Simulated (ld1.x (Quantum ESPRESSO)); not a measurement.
Plane-wave convergence, RRKJ potential for berkelium

ld1.x (Quantum ESPRESSO) 7.5 input, shortened:

```
&input
   title='Bk', zed=97., rel=1, dft='PBE', iswitch=3,
   config='[Rn] 5f8 6d0 7s0 7p0'
 /
 &inputp
   pseudotype=2, tm=.false., rho0=0.005, lloc=-1, rcloc=1.80,
   nlcc=.true., rcore=1.10
 /
4
6S  1  0   2.00   0.00  1.70  1.70  0.0
6P  2  1   6.00   0.00  2.15  2.15  0.0
6D  3  2   0.00   0.00  3.10  3.10  0.0
5F  4  3   8.00   0.00  1.15  1.15  0.0
 &test
   configts(1)='5f8 6s2 6p6 6d0 7s0 7p0'
 /
```

The pseudo-atom Hamiltonian at the reference potential is diagonalised in spherical Bessel functions j_l(qr) that vanish at 20 bohr, with q² up to the cutoff. All-electron valence levels (Ry): 6s -6.0596, 7s -1.7351, 6p -3.7156, 7p -1.2317, 6d -1.7085, 5f -2.3373.

Problem. How do the lowest levels (Ry) of each channel move with the cutoff, and are there ghosts?

Solution.

| cutoff (Ry) | s #1 | s #2 | s #3 | p #1 | p #2 | d #1 | d #2 | f #1 | f #2 | Σ f·Δε (mRy) |
| --- | --- | --- | --- | --- | --- | --- | --- | --- | --- | --- |
| 8 | -5.4698 | -1.6590 | -0.7709 | -3.6582 | -1.2224 | -1.6836 | -0.7231 | -0.7472 | -0.4311 | 14246.9 |
| 21 | -5.9984 | -1.7300 | -0.7895 | -3.7050 | -1.2442 | -1.7086 | -0.7338 | -0.8564 | -0.4773 | 12035.7 |
| 40 | -6.0476 | -1.7396 | -0.7924 | -3.7155 | -1.2447 | -1.7086 | -0.7340 | -1.1000 | -0.5517 | 9925.5 |
| 70 | -6.0595 | -1.7446 | -0.7948 | -3.7157 | -1.2449 | -1.7086 | -0.7340 | -1.9436 | -0.6429 | 3151.6 |
| 110 | -6.0597 | -1.7446 | -0.7948 | -3.7157 | -1.2449 | -1.7086 | -0.7340 | -2.3249 | -0.6598 | 100.8 |
| 200 | -6.0597 | -1.7447 | -0.7948 | -3.7157 | -1.2449 | -1.7086 | -0.7340 | -2.3375 | -0.6602 | 0.3 |
| 400 | -6.0597 | -1.7447 | -0.7948 | -3.7157 | -1.2449 | -1.7086 | -0.7340 | -2.3375 | -0.6602 | 0.0 |

Result: no extra level below or beside the all-electron valence levels (s, p, d, f tested); 10 mRy is reached at 140 Ry and 1 mRy at 160 Ry.

The run behind this took 2.6 s of wall time on one thread (processor not recorded).
